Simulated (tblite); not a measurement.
Input of a run (GFN2-xTB geometry optimisation, gas phase (tblite 0.8.0)), started from a force field or distance geometry:
```
{"job": {"kind": "relax", "xc": "GFN2-xTB", "basis": "xTB"}, "charge": 0, "multiplicity": 1}
C      2.971600     1.234100     0.440000
C      2.568300    -0.041600     0.445400
C      1.735900    -0.679100    -0.604100
P      0.206400    -1.063500     0.311500
C     -0.800000    -1.795300    -1.022100
P     -0.665600     0.919900     0.372800
O     -0.759600     1.377000    -1.066200
C     -2.140300     0.591700     1.277700
C     -3.367400     0.663400     0.737600
H      3.601800     1.630300     1.226400
H      2.656200     1.915300    -0.352000
H      2.935300    -0.693100     1.257000
H      1.545800    -0.005900    -1.445200
H      2.221500    -1.580000    -0.984200
H     -1.838500    -1.917400    -0.704600
H     -0.409800    -2.775700    -1.294400
H     -0.797500    -1.164700    -1.923100
H      0.139300     1.682700     1.245700
H     -2.049700     0.311000     2.323200
H     -3.499700     0.947100    -0.300000
H     -4.263300     0.460700     1.327400
```

Output (eV, eV/Å):
```
step      E/eV     max force
  0    -762.86824    3.103
  1    -763.03174    1.947
  2    -763.11743    0.810
  3    -763.16841    0.606
  4    -763.19275    0.378
  5    -763.20624    0.325
  6    -763.21422    0.181
  7    -763.22029    0.237
  8    -763.22627    0.223
  9    -763.23125    0.237
 10    -763.23582    0.188
 11    -763.23948    0.120
 12    -763.24228    0.135
 13    -763.24458    0.116
 14    -763.24656    0.147
 15    -763.24844    0.150
 16    -763.25057    0.128
 17    -763.25315    0.124
 18    -763.25610    0.156
 19    -763.25911    0.149
 20    -763.26168    0.112
 21    -763.26356    0.094
 22    -763.26490    0.078
 23    -763.26592    0.081
 24    -763.26683    0.076
 25    -763.26761    0.072
 26    -763.26815    0.046
 27    -763.26855    0.046
 28    -763.26900    0.053
 29    -763.26962    0.075
 30    -763.27036    0.070
 31    -763.27107    0.059
 32    -763.27167    0.061
 33    -763.27222    0.063
 34    -763.27283    0.062
 35    -763.27349    0.060
 36    -763.27416    0.056
 37    -763.27490    0.059
 38    -763.27579    0.069
 39    -763.27680    0.080
 40    -763.27774    0.068
 41    -763.27845    0.058
 42    -763.27899    0.057
 43    -763.27950    0.058
 44    -763.28001    0.056
 45    -763.28042    0.045
 46    -763.28075    0.046
 47    -763.28109    0.047
 48    -763.28151    0.064
 49    -763.28202    0.067
 50    -763.28259    0.052
 51    -763.28316    0.057
 52    -763.28378    0.050
 53    -763.28451    0.074
 54    -763.28532    0.073
 55    -763.28605    0.065
 56    -763.28663    0.055
 57    -763.28717    0.052
 58    -763.28770    0.055
 59    -763.28822    0.066
 60    -763.28878    0.052
 61    -763.28935    0.051
 62    -763.28985    0.064
 63    -763.29028    0.054
 64    -763.29069    0.041
 65    -763.29113    0.045
 66    -763.29160    0.049
 67    -763.29210    0.045
 68    -763.29257    0.051
 69    -763.29307    0.052
 70    -763.29372    0.076
 71    -763.29446    0.094
 72    -763.29510    0.071
 73    -763.29548    0.043
 74    -763.29574    0.047
 75    -763.29607    0.050
 76    -763.29669    0.068
 77    -763.29718    0.056
 78    -763.29742    0.034
 79    -763.29752    0.025
 80    -763.29761    0.033
 81    -763.29769    0.028
 82    -763.29776    0.018
 83    -763.29781    0.013
 84    -763.29785    0.019
 85    -763.29789    0.026
 86    -763.29795    0.025
 87    -763.29800    0.018
 88    -763.29804    0.012
 89    -763.29807    0.009
```

Task: Summarise the run.

Result: The energy falls by 9.9 kcal/mol over 89 L-BFGS steps, the largest force on an atom goes from 3.10 to 0.009 eV/Å, and the atoms move by 0.289 Å rms after alignment. The bond that changes most is C3–P4 (sp3 carbon bound to phosphorus to three-coordinate phosphorus), which lengthens by 0.048 Å. Bonds longer at the end by more than 0.005 Å: 5 of 20; shorter: 10. Among the angles that change most is P4–P6–O7, from 105.9° to 114.4°. Among the dihedrals that turn most is P6–P4–C5–H15, from -68° to -84°. The energy never rose by more than 1e-5 eV on the way. The first step brought 38 % of the lowering.

Task: What are the final bond lengths?

Result: C1=C2 1.322 Å, C2–C3 1.489 Å, C3–P4 1.872 Å, P4–C5 1.849 Å, P4–P6 2.209 Å, P6=O7 1.471 Å, P6–C8 1.806 Å, C8=C9 1.322 Å, C1–H10 1.077 Å, C1–H11 1.078 Å, C2–H12 1.083 Å, C3–H13 1.094 Å, C3–H14 1.094 Å, C5–H15 1.090 Å, C5–H16 1.089 Å, C5–H17 1.091 Å, P6–H18 1.398 Å, C8–H19 1.080 Å, C9–H20 1.079 Å, C9–H21 1.078 Å. Numbering counts from 1 in the input's order; the species is `C=CCP(C)[P@@H](=O)C=C`.

Its GFN2-xTB frequencies are all real (lowest 49 cm⁻¹). The numbers are those of one conformer.

All values are computed, not measured.
